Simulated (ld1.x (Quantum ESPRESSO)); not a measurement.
lawrencium TM: all-electron and pseudo phase curves

```json
{
 "Element": "lawrencium",
 "Generator": "ld1.x (Quantum ESPRESSO) 7.5",
 "Type": "norm-conserving Troullier–Martins (Kleinman–Bylander form)",
 "Functional": "PBE",
 "Relativity": "scalar-relativistic",
 "Frozen core": "[Rn] 5f14",
 "Valence charge": "3",
 "Reference configuration": "6d1 7s2 7p0",
 "Partial waves": "7p (bound, empty): rc 4.05 bohr; 6d (bound): rc 2.60 bohr; 7s (bound): rc 3.20 bohr",
 "Local potential": "the s channel",
 "Core correction": "a·sin(br)/r model core inside 2.00 bohr"
}
```

The phase is arctan(r·u′/u) with u = r·R(r), unwrapped; energies in Ry, scanned from -2 to 5 Ry. A pole is an energy at which the radial function vanishes at the test radius. The pseudo phase is shifted by a multiple of π to meet the all-electron one at the reference energy, and phase errors are pseudo minus all-electron; the curves can meet again beyond the range given. Levels narrower than the energy grid can be missing from the lists of poles.

| channel | radius (bohr) | reference energy (Ry) | poles, all-electron | poles, pseudo | unbroken range about the reference energy with phases within 0.05 rad | phase error 1 Ry above the reference energy (rad) |
| --- | --- | --- | --- | --- | --- | --- |
| s | 4.41 | -0.38 | -0.07, 2.69 | -0.07, 2.26, 4.84 | below 0.7 | -0.027 |
| p | 4.41 | -0.08 | 0.76, 3.92 | 0.71, 2.97 | below 1.1 | -0.027 |
| d | 4.41 | -0.10 | 0.08, 2.13 | 0.08, 2.23 | below 0.8 | +0.103 |

Phases in the s channel:

```json
{"E (Ry)": "-2.00", "all-electron": "1.389", "pseudo": "1.389"}
{"E (Ry)": "-1.76", "all-electron": "1.373", "pseudo": "1.373"}
{"E (Ry)": "-1.52", "all-electron": "1.350", "pseudo": "1.350"}
{"E (Ry)": "-1.28", "all-electron": "1.316", "pseudo": "1.316"}
{"E (Ry)": "-1.04", "all-electron": "1.259", "pseudo": "1.259"}
{"E (Ry)": "-0.80", "all-electron": "1.131", "pseudo": "1.130"}
{"E (Ry)": "-0.56", "all-electron": "0.523", "pseudo": "0.521"}
{"E (Ry)": "-0.32", "all-electron": "-1.256", "pseudo": "-1.256"}
{"E (Ry)": "-0.08", "all-electron": "-1.564", "pseudo": "-1.566"}
{"E (Ry)": "0.16", "all-electron": "-1.680", "pseudo": "-1.684"}
{"E (Ry)": "0.40", "all-electron": "-1.772", "pseudo": "-1.782"}
{"E (Ry)": "0.64", "all-electron": "-1.896", "pseudo": "-1.926"}
{"E (Ry)": "0.88", "all-electron": "-2.164", "pseudo": "-2.304"}
{"E (Ry)": "1.12", "all-electron": "-3.102", "pseudo": "-3.629"}
{"E (Ry)": "1.36", "all-electron": "-4.146", "pseudo": "-4.338"}
{"E (Ry)": "1.60", "all-electron": "-4.440", "pseudo": "-4.532"}
{"E (Ry)": "1.84", "all-electron": "-4.557", "pseudo": "-4.622"}
{"E (Ry)": "2.08", "all-electron": "-4.622", "pseudo": "-4.678"}
{"E (Ry)": "2.32", "all-electron": "-4.665", "pseudo": "-4.723"}
{"E (Ry)": "2.56", "all-electron": "-4.697", "pseudo": "-4.765"}
{"E (Ry)": "2.80", "all-electron": "-4.725", "pseudo": "-4.816"}
{"E (Ry)": "3.04", "all-electron": "-4.751", "pseudo": "-4.898"}
{"E (Ry)": "3.28", "all-electron": "-4.778", "pseudo": "-5.114"}
{"E (Ry)": "3.52", "all-electron": "-4.809", "pseudo": "-6.545"}
{"E (Ry)": "3.76", "all-electron": "-4.849", "pseudo": "-7.538"}
{"E (Ry)": "4.00", "all-electron": "-4.910", "pseudo": "-7.704"}
{"E (Ry)": "4.24", "all-electron": "-5.026", "pseudo": "-7.771"}
{"E (Ry)": "4.48", "all-electron": "-5.358", "pseudo": "-7.811"}
{"E (Ry)": "4.72", "all-electron": "-6.662", "pseudo": "-7.841"}
{"E (Ry)": "4.96", "all-electron": "-7.427", "pseudo": "-7.867"}
```

Time and hardware: the run behind this took 2.1 s on one thread (processor not recorded).
